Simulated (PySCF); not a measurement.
Basis-set dependence of excited states

C2H7BN2.
SMILES: `C[B@@H-]([NH3+])C#N`

TDDFT with PBE0 (PySCF), vertical singlets, core orbitals frozen in the response, spherical d and f functions. Isolated species at its PBE0-D3(BJ)/def2-SVP geometry, gas phase.

**Question.** Compare 6-31G*, 6-31+G*, def2-SVP, def2-SVPD, aug-cc-pVDZ, def2-TZVP and def2-TZVPD for this molecule.

**Answer.** 

```json
{"basis": "6-31G*", "functions": "84", "diffuse": "no", "S1 (eV)": "6.83", "S2 (eV)": "7.53", "S3 (eV)": "7.79", "S4 (eV)": "7.98", "S5 (eV)": "8.13", "LUMO (eV)": "0.55", "α (au)": "44.4"}
{"basis": "6-31+G*", "functions": "104", "diffuse": "yes", "S1 (eV)": "6.01", "S2 (eV)": "6.68", "S3 (eV)": "7.15", "S4 (eV)": "7.22", "S5 (eV)": "7.46", "LUMO (eV)": "-1.00", "α (au)": "51.9"}
{"basis": "def2-SVP", "functions": "105", "diffuse": "no", "S1 (eV)": "6.68", "S2 (eV)": "7.38", "S3 (eV)": "7.63", "S4 (eV)": "7.84", "S5 (eV)": "8.07", "LUMO (eV)": "0.08", "α (au)": "45.9"}
{"basis": "def2-SVPD", "functions": "156", "diffuse": "yes", "S1 (eV)": "6.31", "S2 (eV)": "6.99", "S3 (eV)": "7.32", "S4 (eV)": "7.50", "S5 (eV)": "7.77", "LUMO (eV)": "-0.67", "α (au)": "55.1"}
{"basis": "aug-cc-pVDZ", "functions": "178", "diffuse": "yes", "S1 (eV)": "5.97", "S2 (eV)": "6.63", "S3 (eV)": "7.10", "S4 (eV)": "7.18", "S5 (eV)": "7.31", "LUMO (eV)": "-1.10", "α (au)": "56.7"}
{"basis": "def2-TZVP", "functions": "197", "diffuse": "no", "S1 (eV)": "6.39", "S2 (eV)": "7.07", "S3 (eV)": "7.39", "S4 (eV)": "7.57", "S5 (eV)": "7.82", "LUMO (eV)": "-0.47", "α (au)": "52.9"}
{"basis": "def2-TZVPD", "functions": "248", "diffuse": "yes", "S1 (eV)": "6.10", "S2 (eV)": "6.76", "S3 (eV)": "7.19", "S4 (eV)": "7.29", "S5 (eV)": "7.55", "LUMO (eV)": "-0.93", "α (au)": "56.5"}
```

States are compared by their number. Against the largest diffuse basis here (def2-TZVPD, itself not a converged limit), sets without diffuse functions differ by up to 0.73 eV in S1 and 0.57 eV in S5; the smaller diffuse sets differ by up to 0.21 and 0.24 eV. State by state, the largest deviation of a set without diffuse functions is S1 0.73, S2 0.77, S3 0.60, S4 0.70, S5 0.57 eV. The same number needn't mean the same state in each row. Against def2-TZVPD the polarisability deviates by -21% in 6-31G*, -8% in 6-31+G*, -19% in def2-SVP, -2% in def2-SVPD, 0% in aug-cc-pVDZ, -6% in def2-TZVP. A single + in a Pople set puts diffuse functions on heavy atoms only.

Wall times with 12 atoms in the input: TDDFT PBE0/6-31G*, 7.9 s; TDDFT PBE0/def2-SVP, 10 s; TDDFT PBE0/6-31+G*, 11 s; TDDFT PBE0/aug-cc-pVDZ, 22 s; TDDFT PBE0/def2-TZVP, 25 s; TDDFT PBE0/def2-TZVPD, 36 s; TDDFT PBE0/def2-SVPD, 1.7 min. They ran on one thread of Arm Neoverse V1. This isn't a like-for-like benchmark. The hosts were shared with other jobs.
